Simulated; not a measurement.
The numbers below are computed, except where a source is named.
Task: No XXXIII, configuration [Xe] 4f14 5d2 (the NIST ground configuration). Level of theory: scalar-relativistic Kohn-Sham, PBE, spin-polarised, spherical densities, finite nucleus; open shells are filled with parallel spins first (spin-orbit coupling, left out, can overturn this in heavy ions); Fermi nuclear charge, rms radius 5.9 fm (estimated from 0.836 A^(1/3) + 0.57 fm) (a radial shooting solver on a logarithmic mesh with Libxc functionals). Some entries of the table are withheld. Estimate them.

orbital,occ.,eigenvalue (hartree),<r> (bohr)
1s up,1,-5546.173,0.01161
1s down,1,-5546.172,0.01161
2s up,1,-1109.620,0.04869
2s down,1,-1109.591,0.04869
2p up,3,-890.7260,0.04691
2p down,3,-890.7003,0.04691
3s up,1,-315.1687,0.1260
3s down,1,-315.1558,0.1260
3p up,3,-255.7323,0.1327
3p down,3,-255.7185,0.1327
3d up,5,-212.3267,0.1214
3d down,5,-212.3044,0.1214
4s up,1,-109.7415,0.2687
4s down,1,-109.7152,0.2687
4p up,3,-90.24400,0.2934
4p down,3,-90.21954,0.2934
4d up,5,-73.59922,0.3016
4d down,5,-73.56944,0.3015
4f up,7,-57.14124,0.2878
4f down,7,-57.11065,0.2876
5s up,1,-49.63406,0.5185
5s down,1,-49.49969,0.5178
5p up,3,(1),0.5709
5p down,3,(2),0.5705
5d up,2,-36.07556,(3)
5d down,0,-35.91572,(4)

Result: 
(1) 5p up eigenvalue (hartree): -42.64289
(2) 5p down eigenvalue (hartree): -42.48754
(3) 5d up <r> (bohr): 0.6145
(4) 5d down <r> (bohr): 0.6145

The run behind this took 0.29 s of wall time on one thread (processor not recorded).
